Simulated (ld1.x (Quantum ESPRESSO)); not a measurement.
# Pseudopotential generation for C (Z = 6): RRKJ, PW91, non-relativistic.

ld1.x (Quantum ESPRESSO) 7.5 input, shortened:

```
&input
   title='C', zed=6., rel=0, dft='PW91', iswitch=3,
   config='[He] 2s2 2p0 3d-2'
 /
 &inputp
   pseudotype=2, tm=.false., rho0=0.02, lloc=1,
   nlcc=.false.
 /
3
2S  1  0   2.00   0.00  0.80  0.80  0.0
3D  3  2  -2.00   0.45  2.30  2.30  0.0
2P  2  1   0.00   0.00  2.30  2.30  0.0
 &test
   configts(1)='2s2 2p0'
 /
```

(1) Does this generation succeed?

## Answers

(1) No. ld1.x (Quantum ESPRESSO) 7.5 stopped with "compute_chi: n is too large": the Bessel-function wave could not be built (negative determinant in compute_phi), and the routine for χ then failed on it.

The run behind this lasted 0.04 s of wall time on one thread (processor not recorded).
